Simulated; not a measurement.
The numbers below are computed, except where a source is named.
Gd4+, 60 electrons, occupied as [Kr] 4d10 4f6 5s2 5p5 6p1 (not the ground configuration).

Code: a radial shooting solver on a logarithmic mesh with Libxc functionals. Model: Dirac Kohn-Sham, LDA (Slater exchange, VWN5 correlation), spin-unpolarised, spherical densities, point nucleus; open shells are shared between the two j in proportion to 2j + 1.

Energy parts (Ry):
total: -22535.8252
kinetic: 24573.6669
electron-nucleus: -55146.9936
Hartree: 8518.0006
exchange-correlation: -480.4990

Orbitals (lengths in bohr, moments of r in powers of bohr; r(max) is where P^2 peaks):
[
 {"orbital": "1s1/2", "occ.": "2", "eigenvalue (Ry)": "-3679.260", "r(max)": "0.01393", "<r>": "0.02192", "small-component weight": "5.68e-02"},
 {"orbital": "2s1/2", "occ.": "2", "eigenvalue (Ry)": "-610.6237", "r(max)": "0.07923", "<r>": "0.09281", "small-component weight": "1.25e-02"},
 {"orbital": "2p1/2", "occ.": "2", "eigenvalue (Ry)": "-580.2076", "r(max)": "0.05982", "<r>": "0.07749", "small-component weight": "1.26e-02"},
 {"orbital": "2p3/2", "occ.": "4", "eigenvalue (Ry)": "-529.1251", "r(max)": "0.06565", "<r>": "0.08433", "small-component weight": "1.17e-02"},
 {"orbital": "3s1/2", "occ.": "2", "eigenvalue (Ry)": "-138.4903", "r(max)": "0.2247", "<r>": "0.2443", "small-component weight": "3.97e-03"},
 {"orbital": "3p1/2", "occ.": "2", "eigenvalue (Ry)": "-125.2870", "r(max)": "0.2118", "<r>": "0.2338", "small-component weight": "3.91e-03"},
 {"orbital": "3p3/2", "occ.": "4", "eigenvalue (Ry)": "-114.8136", "r(max)": "0.2242", "<r>": "0.2469", "small-component weight": "3.65e-03"},
 {"orbital": "3d3/2", "occ.": "4", "eigenvalue (Ry)": "-91.93984", "r(max)": "0.1779", "<r>": "0.2189", "small-component weight": "3.54e-03"},
 {"orbital": "3d5/2", "occ.": "6", "eigenvalue (Ry)": "-89.65624", "r(max)": "0.1814", "<r>": "0.2229", "small-component weight": "3.46e-03"},
 {"orbital": "4s1/2", "occ.": "2", "eigenvalue (Ry)": "-31.02384", "r(max)": "0.5157", "<r>": "0.5521", "small-component weight": "1.27e-03"},
 {"orbital": "4p1/2", "occ.": "2", "eigenvalue (Ry)": "-25.88005", "r(max)": "0.5197", "<r>": "0.5635", "small-component weight": "1.20e-03"},
 {"orbital": "4p3/2", "occ.": "4", "eigenvalue (Ry)": "-23.52224", "r(max)": "0.5460", "<r>": "0.5930", "small-component weight": "1.11e-03"},
 {"orbital": "4d3/2", "occ.": "4", "eigenvalue (Ry)": "-15.02518", "r(max)": "0.5529", "<r>": "0.6265", "small-component weight": "9.44e-04"},
 {"orbital": "4d5/2", "occ.": "6", "eigenvalue (Ry)": "-14.59625", "r(max)": "0.5614", "<r>": "0.6367", "small-component weight": "9.19e-04"},
 {"orbital": "4f5/2", "occ.": "2.57143", "eigenvalue (Ry)": "-4.51404", "r(max)": "0.5552", "<r>": "0.7861", "small-component weight": "5.84e-04"},
 {"orbital": "4f7/2", "occ.": "3.42857", "eigenvalue (Ry)": "-4.45240", "r(max)": "0.5597", "<r>": "0.7938", "small-component weight": "5.75e-04"},
 {"orbital": "5s1/2", "occ.": "2", "eigenvalue (Ry)": "-7.16547", "r(max)": "1.172", "<r>": "1.279", "small-component weight": "3.03e-04"},
 {"orbital": "5p1/2", "occ.": "1.66667", "eigenvalue (Ry)": "-5.64051", "r(max)": "1.260", "<r>": "1.396", "small-component weight": "2.55e-04"},
 {"orbital": "5p3/2", "occ.": "3.33333", "eigenvalue (Ry)": "-5.25265", "r(max)": "1.326", "<r>": "1.469", "small-component weight": "2.33e-04"},
 {"orbital": "5d3/2", "occ.": "0", "eigenvalue (Ry)": "-3.11726", "r(max)": "1.624", "<r>": "1.866", "small-component weight": "1.46e-04"},
 {"orbital": "5d5/2", "occ.": "0", "eigenvalue (Ry)": "-3.06929", "r(max)": "1.649", "<r>": "1.893", "small-component weight": "1.42e-04"},
 {"orbital": "5f5/2", "occ.": "0", "eigenvalue (Ry)": "-1.41400", "r(max)": "2.950", "<r>": "3.303", "small-component weight": "5.33e-05"},
 {"orbital": "5f7/2", "occ.": "0", "eigenvalue (Ry)": "-1.41032", "r(max)": "2.963", "<r>": "3.314", "small-component weight": "5.33e-05"},
 {"orbital": "6s1/2", "occ.": "0", "eigenvalue (Ry)": "-2.58728", "r(max)": "2.625", "<r>": "2.775", "small-component weight": "8.12e-05"},
 {"orbital": "6p1/2", "occ.": "0.333333", "eigenvalue (Ry)": "-2.14831", "r(max)": "2.938", "<r>": "3.097", "small-component weight": "6.78e-05"},
 {"orbital": "6p3/2", "occ.": "0.666667", "eigenvalue (Ry)": "-2.06147", "r(max)": "3.064", "<r>": "3.214", "small-component weight": "6.41e-05"},
 {"orbital": "7p1/2", "occ.": "0", "eigenvalue (Ry)": "-1.12393", "r(max)": "5.508", "<r>": "5.430", "small-component weight": "3.27e-05"},
 {"orbital": "7p3/2", "occ.": "0", "eigenvalue (Ry)": "-1.08739", "r(max)": "5.685", "<r>": "5.594", "small-component weight": "3.13e-05"}
]

The highest occupied level is 6p3/2 at -28.048 eV. The configuration is held as typed, so some empty levels lie below it. The density falls to 0.001 e/bohr^3 at r = 4.17 bohr. Summed over all electrons, <r^2> = 40.12 bohr^2, which gives a Langevin (diamagnetic) susceptibility term of -31.8 x 10^-6 cm^3/mol.

Run time: the calculation behind this needed 0.2 s of wall time on one thread of Arm Neoverse V2. The host was shared with other jobs, which can slow a run.
